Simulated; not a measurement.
Species: SiBiH$_{4}$, charge 0, doublet. SiBiH4 (SMILES [BiH2][SiH2], doublet).
B3LYP-D3(BJ)/def2-TZVP minimum from the program:
```
Si
H 1 1.4885
H 1 1.4905 2 107.66
Bi 1 2.6892 2 114.67 3 -123.97
H 4 1.7969 1 90.09 2 -60.87
H 4 1.8011 5 90.00 1 -91.24
```
Charge 0, spin multiplicity 2.

Wanted: atomisation energy (electronic, to ground-state atoms), in kcal/mol. Open shells are spin-unrestricted; no spin-orbit coupling. Cores are frozen in correlated methods (noble-gas shells, and filled d and f shells in the p block). Past Kr the def2 sets carry scalar-relativistic core potentials. CBS(X,Y): correlation extrapolated as X^-3, Hartree-Fock from the larger set. A bracket is a step between two methods taken in the basis named. For partners of very few electrons the exact lower level stands in for a higher one. Spin-orbit terms, left out, reach several kcal/mol for Br and I, and more for heavier atoms.

CCSD(T)/CBS(def2-TZVPP,def2-QZVPP) + [CCSDT(Q) - CCSD(T)]/def2-SVP gives 303.8 kcal/mol.

**Question.** What does PBE/def2-TZVPD give here, and how do the other levels compare?

**Answer.** PBE gives 307.1 kcal/mol, 3.3 kcal/mol above it. Differences of the others: B3LYP/def2-TZVPD 5.1; PBE0/def2-TZVPD -1.7; wB97M-V/def2-TZVPD 1.6; B2PLYP/def2-TZVPD -4.6; CCSD(T)/CBS(def2-TZVPP,def2-QZVPP) -0.6 kcal/mol.
